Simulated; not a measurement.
Reactions of C$_{4}$H$_{4}$Ge (`C#[C][GeH2][C]#C`).

Gas-phase electronic energies from the program, PBE0-D4/def2-TZVP geometries. CCSD(T)/CBS is the MP2 limit (def2-TZVPP, def2-QZVPP) plus CCSD(T) − MP2 in def2-TZVPP, frozen cores. Functionals use def2-TZVPP. For Ge outer-core shells are correlated without core-valence functions, which leaves a few kJ/mol of doubt a bond. Scalar relativity is left out up to krypton. One conformer a species, not always the lowest. Close contacts that the SMILES don't draw, and that count in the energies: O···B 1.68 Å in `BCO`.

```json
{"reaction": "`C#[C][GeH2][C]#C` + `C#C[SiH](F)F` → `C#C[Si](F)(F)C#C` + `C#[C][GeH3]`", "CCSD(T)/CBS(def2) (eV)": "?"}
{"reaction": "`C#[C][GeH2][C]#C` + `C[CH2][AlH2]` → `C#[C][AlH][CH2]C` + `C#[C][GeH3]`", "CCSD(T)/CBS(def2) (eV)": "-0.57"}
{"reaction": "`C#[C][GeH2][C]#C` + `O[SiH2]F` → `C#CO[SiH2]F` + `C#[C][GeH3]`", "CCSD(T)/CBS(def2) (eV)": "1.29"}
{"reaction": "`C#[C][GeH2][C]#C` + `BCO` → `C#CBCO` + `C#[C][GeH3]`", "CCSD(T)/CBS(def2) (eV)": "-0.47"}
```

Fill in the missing values. (An estimate is asked.)

Computed: `C#[C][GeH2][C]#C` + `C#C[SiH](F)F` → `C#C[Si](F)(F)C#C` + `C#[C][GeH3]`: -0.26 eV.

Largest T1 diagnostic: 0.013, for `C#C[Si](F)(F)C#C`.

Wall-clock times of runs on species here (6 to 12 atoms): PBE0-D4/def2-TZVPP single point (10 runs), 1.4 to 11 s each; PBE0-D4/def2-TZVP vibrational analysis (9 runs), 38 s to 4.3 min each. They ran on 2 to 4 threads of various Arm Neoverse and Intel Xeon processors (where recorded). Some hosts were shared, and the program was a development build.
